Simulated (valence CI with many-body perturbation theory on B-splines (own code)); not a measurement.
## Fm XXX: what the settings do

Calculated by valence CI with perturbative core correlation (CI+MBPT): three valence electrons over a frozen Dirac-Fock core [Xe] 4f14, a basis of 6 s, 6 p, 5 d, 5 f, 1 g functions for each j, with the one-electron correlation potential Σ1, the two-electron term Σ2, the three-electron term Σ3, Breit, model QED; selected CI, second order for the rest, scaled by the run's own slope (own B-spline code, finite nucleus).

The last digits are not significant, and no measured levels were compared; by estimate large intervals hold to a few tenths of a per cent, small ones and those within an open d or f shell to about a per cent. Only levels of the ground parity were solved; by the run's estimate the other parity begins above the list, which can be wrong where configurations are misplaced.

The reference run has the lowest level (5d3/2^3) J=3/2 and an ionisation energy of 873.068 eV. Its largest variational space holds 2338 state functions.

Levels are named by their leading jj configuration (3d3/2^4 stands for four electrons in 3d with j = 3/2), which in mixed levels can hold well under half, so a name can repeat and another be missing. Letters in brackets count levels of one name in rising energy.

Changed runs:
A. correlating orbitals by l 3 3 3 3 1 → 2 5 5 1 1; cutoff of virtual states (hartree) 20000 → 3420
B. box radius (bohr) 6.2816 → 3.29
C. Breit term on → off; QED terms on → off; Davidson tolerance 2e-05 → 0.001
D. scale of Σ1 1 → 3 (bad on purpose)

Excitation energies of the reference run in cm⁻¹, and shifts in cm⁻¹:

```
                    Level  Reference       A        B       C       D
(5d3/2^2 5d5/2) J=5/2 [a]     136948     -40     +0.5   +1949   +2989
    (5d3/2^2 5d5/2) J=3/2     148672     -36     +0.7   +1869   +2952
    (5d3/2^2 5d5/2) J=7/2     159382     -35     +0.7   +2130   +3045
    (5d3/2^2 5d5/2) J=9/2     160096     -45     +0.8   +2185   +3006
    (5d3/2^2 5d5/2) J=1/2     160116     -28     +0.8   +1913   +2978
(5d3/2^2 5d5/2) J=5/2 [b]     207610     +31     +0.9   +1972   +3101
(5d3/2 5d5/2^2) J=7/2 [a]     293410     -49     +1.1   +3894   +5943
    (5d3/2 5d5/2^2) J=9/2     304196     -57     +1.2   +4072   +6006
(5d3/2 5d5/2^2) J=3/2 [a]     312506     -14     +1.3   +3775   +5960
    (5d3/2 5d5/2^2) J=1/2     318617     -26     +1.5   +3819   +5980
(5d3/2 5d5/2^2) J=5/2 [a]     320615     -26     +1.4   +3776   +5902
   (5d3/2 5d5/2^2) J=11/2     324579     -60     +1.4   +4194   +6014
   Ionisation energy (eV)    873.068  -0.012  +0.0024  +0.570  +4.933
```

Timing: 5 timed runs behind this needed 47 to 57 s of wall time each (median 55 s), on one thread of Arm Neoverse V1. The hosts were shared, so the times are rough.
